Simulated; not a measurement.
Reaction (substitution at a C–N bond): `C=CCN([SiH3])C(C)C` + `OBS` → `CC(C)OBS` + `C=CCN[SiH3]`

Program: an electronic-structure code. Geometries: PBE0-D4/def2-TZVP. ΔE: electronic, gas phase. CCSD(T)/CBS adds triple-zeta CCSD(T) − MP2 to the extrapolated MP2 energy (def2 sets, frozen cores). DFT in def2-TZVPP. B3LYP here is the variant with VWN-RPA as its local correlation; programs differ in this. One conformer a species, not always the lowest.

`C=CCN([SiH3])C(C)C`:

Z-matrix (Å, degrees):
```
C
C 1 1.497
N 1 1.456 2 112.6
H 1 1.095 2 109.3 3 121.3
H 1 1.098 2 109.0 3 -124.1
C 2 1.325 1 124.3 3 123.6
H 2 1.088 1 115.7 3 -55.2
Si 3 1.718 1 119.6 2 -85.1
C 3 1.459 1 118.0 2 110.3
H 6 1.084 2 121.8 1 -179.8
H 6 1.086 2 121.2 1 0.1
H 8 1.487 3 108.3 1 157.6
H 8 1.485 3 109.0 1 36.8
H 8 1.497 3 114.2 1 -82.9
C 9 1.525 3 112.8 1 66.4
C 9 1.523 3 112.0 1 -60.3
H 9 1.097 3 105.7 1 -176.6
H 15 1.092 9 110.8 3 55.4
H 15 1.093 9 110.8 3 175.7
H 15 1.094 9 111.4 3 -64.9
H 16 1.092 9 110.7 3 -55.8
H 16 1.094 9 111.4 3 64.7
H 16 1.092 9 110.5 3 -176.0
```

`OBS`:

Z-matrix (Å, degrees):
```
B
S 1 1.813
O 1 1.351 2 121.4
H 1 1.193 2 120.6 3 -180.0
H 2 1.340 1 96.0 3 180.0
H 3 0.961 1 115.3 2 0.0
```

`CC(C)OBS`:

Cartesian coordinates in Å:
```
C 0.935 -0.781 -1.227
C 0.535 0.143 -0.098
C 0.478 1.594 -0.518
O -0.765 -0.242 0.360
B -0.970 -0.696 1.607
S -2.619 -1.179 2.158
H 1.925 -0.515 -1.604
H 0.962 -1.818 -0.888
H 0.219 -0.705 -2.049
H 1.239 0.030 0.735
H 1.455 1.926 -0.874
H -0.247 1.726 -1.325
H 0.181 2.229 0.319
H -0.080 -0.799 2.404
H -3.248 -0.912 1.000
```

`C=CCN[SiH3]`:

Z-matrix (Å, degrees):
```
C
C 1 1.496
N 1 1.451 2 113.2
H 1 1.097 2 109.4 3 123.7
H 1 1.097 2 109.5 3 -120.3
C 2 1.325 1 124.2 3 -121.1
H 2 1.088 1 115.8 3 57.2
Si 3 1.717 1 123.8 2 -95.9
H 3 1.008 1 112.9 2 58.3
H 6 1.086 2 121.2 1 -1.1
H 6 1.084 2 121.9 1 179.2
H 8 1.495 3 115.4 1 65.3
H 8 1.485 3 107.4 1 -174.3
H 8 1.488 3 108.5 1 -54.2
```

| level | ΔE (kJ/mol) | difference from CCSD(T)/CBS |
| --- | --- | --- |
| PBE-D4 | -3.9 | -1.1 |
| r2SCAN-D4 | -7.3 | -4.5 |
| B3LYP-D4 | -7.0 | -4.2 |
| ωB97X-V | -6.7 | -3.9 |
| ωB97M-V | -4.8 | -2.0 |
| B2PLYP | -14.1 | -11.3 |
| PBE | -14.5 | -11.7 |
| r2SCAN | -10.8 | -8.0 |
| PBE0 | -12.9 | -10.1 |
| HF/def2-TZVPP | -29.4 | -26.6 |
| MP2/def2-TZVPP | 3.8 | 6.6 |
| SCS-MP2/def2-TZVPP | -3.4 | -0.6 |
| CCSD(T)/def2-TZVPP | -2.2 | 0.6 |
| MP2/def2-QZVPP | 3.4 | 6.2 |
| SCS-MP2/def2-QZVPP | -3.9 | -1.1 |
| HF/CBS(def2) | -29.8 | -27.0 |
| CCSD(T)/CBS | -2.8 | 0 |

Largest T1 diagnostic among the species: 0.013.

The D4 term adds +16.3 kJ/mol with B3LYP and +9.5 kJ/mol with PBE0; it sums over pairs of atoms, weighted by their polarisabilities, and B3LYP, whose exchange is more repulsive, gets the larger term. In def2-TZVPP, CCSD(T) changes the Hartree–Fock value by +27.2 kJ/mol (the triples alone add +3.6 kJ/mol) and MP2 changes it by +33.2 kJ/mol.

CCSD(T)/CBS has its own doubt, a few kJ/mol and more with outer-core shells, so smaller differences from it don't rank the levels.

Wall times of runs on species here (6 to 23 atoms): PBE0-D4/def2-TZVPP single point (4 runs), 0.85 to 25 s each on 2 to 4 threads, plus one NVIDIA H100 GPU for 2 of the runs; PBE-D4/def2-TZVPP single point (4 runs), 0.85 to 19 s each on 2 to 4 threads, plus one NVIDIA H100 GPU for 2 of the runs; B3LYP-D4/def2-TZVPP single point (4 runs), 1.1 to 24 s each on 2 to 4 threads, plus one NVIDIA H100 GPU for 2 of the runs; wB97M-V/def2-TZVPP single point (4 runs), 2.9 to 34 s each on 2 to 4 threads, plus one NVIDIA H100 GPU for 2 of the runs; PBE0-D4/def2-TZVP relaxation (4 runs), 6 to 67 s each on 2 to 4 threads, plus one NVIDIA H100 GPU for 2 of the runs; PBE0-D4/def2-TZVP vibrational analysis (2 runs), 20 s to 4.2 min each on 2 to 4 threads. The processor was AMD EPYC 7R13 (where recorded). Some hosts and some GPUs were shared, so the times are rough. The program was a development build.
